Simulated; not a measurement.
All-electron atom: Po II in [Hg] 6p2 7f1 (not the ground configuration).

Method: Dirac Kohn-Sham, PBE, spin-unpolarised, spherical densities, point nucleus; open shells are shared between the two j in proportion to 2j + 1; computed with a radial shooting solver on a logarithmic mesh with Libxc functionals.

Energy parts (Ry):
| part | energy |
|---|---|
| total | -44493.6846 |
| kinetic | 52300.1579 |
| electron-nucleus | -112934.4812 |
| Hartree | 16953.8521 |
| exchange-correlation | -813.2134 |

Orbitals (lengths in bohr, moments of r in powers of bohr; <r^-3> diverges for s and p1/2; r(max) is where P^2 peaks):
| orbital | occ. | eigenvalue (Ry) | <r^2> | <r^4> | <r^-3> | r(max) |
|---|---|---|---|---|---|---|
| 1s1/2 | 2 | -6845.000 | 0.0003352 | 3.131e-07 | - | 0.009468 |
| 2s1/2 | 2 | -1235.200 | 0.005014 | 0.00004441 | - | 0.05545 |
| 2p1/2 | 2 | -1187.135 | 0.003516 | 0.00002605 | - | 0.04041 |
| 2p3/2 | 4 | -1006.545 | 0.004695 | 0.00004326 | 25470 | 0.04836 |
| 3s1/2 | 2 | -300.6437 | 0.03246 | 0.001597 | - | 0.1561 |
| 3p1/2 | 2 | -278.9497 | 0.02944 | 0.001378 | - | 0.1452 |
| 3p3/2 | 4 | -238.3743 | 0.03573 | 0.002000 | 6076 | 0.1612 |
| 3d3/2 | 4 | -203.0446 | 0.02715 | 0.001301 | 1070 | 0.1250 |
| 3d5/2 | 6 | -194.4797 | 0.02885 | 0.001452 | 863.6 | 0.1293 |
| 4s1/2 | 2 | -70.83746 | 0.1545 | 0.03440 | - | 0.3500 |
| 4p1/2 | 2 | -61.36853 | 0.1562 | 0.03603 | - | 0.3472 |
| 4p3/2 | 4 | -51.30236 | 0.1866 | 0.05124 | 1516 | 0.3793 |
| 4d3/2 | 4 | -35.95802 | 0.1921 | 0.05787 | 244.0 | 0.3697 |
| 4d5/2 | 6 | -34.08038 | 0.2024 | 0.06414 | 192.2 | 0.3793 |
| 4f5/2 | 6 | -14.12616 | 0.2162 | 0.08913 | 43.52 | 0.3325 |
| 4f7/2 | 8 | -13.68681 | 0.2222 | 0.09417 | 41.15 | 0.3369 |
| 5s1/2 | 2 | -13.79067 | 0.7346 | 0.7709 | - | 0.7540 |
| 5p1/2 | 2 | -10.46060 | 0.8315 | 1.013 | - | 0.7870 |
| 5p3/2 | 4 | -8.46551 | 1.009 | 1.499 | 296.7 | 0.8622 |
| 5d3/2 | 4 | -3.77684 | 1.513 | 3.720 | 33.90 | 0.9814 |
| 5d5/2 | 6 | -3.52217 | 1.617 | 4.268 | 26.10 | 1.010 |
| 6s1/2 | 2 | -2.34421 | 4.375 | 28.14 | - | 1.763 |
| 6p1/2 | 0.666667 | -1.58424 | 5.991 | 54.33 | - | 2.012 |
| 6p3/2 | 1.33333 | -1.34934 | 7.395 | 82.37 | 34.35 | 2.242 |
| 7f5/2 | 0.428571 | -0.10772 | 433.1 | 252400 | 0.03535 | 21.93 |
| 7f7/2 | 0.571429 | -0.10741 | 432.8 | 253000 | 0.03345 | 21.98 |

The highest occupied level is 7f7/2 at -1.461 eV. Summed over all electrons, <r^2> = 485.5 bohr^2, which gives a Langevin (diamagnetic) susceptibility term of -384 x 10^-6 cm^3/mol. The density falls to 0.001 e/bohr^3 at r = 4.07 bohr.

Run time: the run behind this took 0.18 s of wall time on one thread (processor not recorded).
